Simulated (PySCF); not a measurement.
# A fit for the $^{33}$S shielding

GIAO PBE0/pcSseg-1 on GFN2-xTB geometries (PySCF, gas phase, non-relativistic):

| SMILES | Hirshfeld charge (e) of S | σ(S) (ppm) |
| --- | --- | --- |
| C=C1[Si@@H](O)C([SiH3])=C[S@]1=O | 0.319 | 136.0 |
| C=C1[Si@@H](O)[C@@H]([SiH3])C[S@]1=O | 0.341 | 157.7 |
| C=C1[Si@@H](O)[Si@@H]([SiH3])C[S@@]1=O | 0.328 | 147.3 |
| C=C1[Si@@H](O)CC[S@]1=O | 0.325 | 152.2 |
| C=C1[Si@@H](O)[C@H](C)C[S@]1=O | 0.325 | 140.9 |

**Question.** Fit σ(S) as a line in the Hirshfeld charge of S. How well does it hold?

**Answer.** σ = -148.0 + 899.9 x, with x in e; correlation +0.85, rms deviation 4.1 ppm, largest 7.7 ppm at `C=C1[Si@@H](O)CC[S@]1=O`. A charge says how many electrons sit at the atom, not how easily they circulate, so such a line holds only within like compounds.

**Question.** A further member, `C=C1[C@@H](O)[C@H]([SiH3])C[S@]1=O`, has x = 0.321. What does the line predict, and what does the calculation give?

**Answer.** The line gives 140.9 ppm; the calculation 139.0 ppm, a difference of -1.9 ppm, within the usual scatter of the fit.

Timing: 6 timed runs behind this (PBE0/pcSseg-1 NMR shielding; inputs of 16 to 19 atoms) needed 50 to 97 s of wall time each (median 77 s), on one thread of various Arm Neoverse and Intel Xeon processors. The hosts were shared with other jobs, which can slow a run.
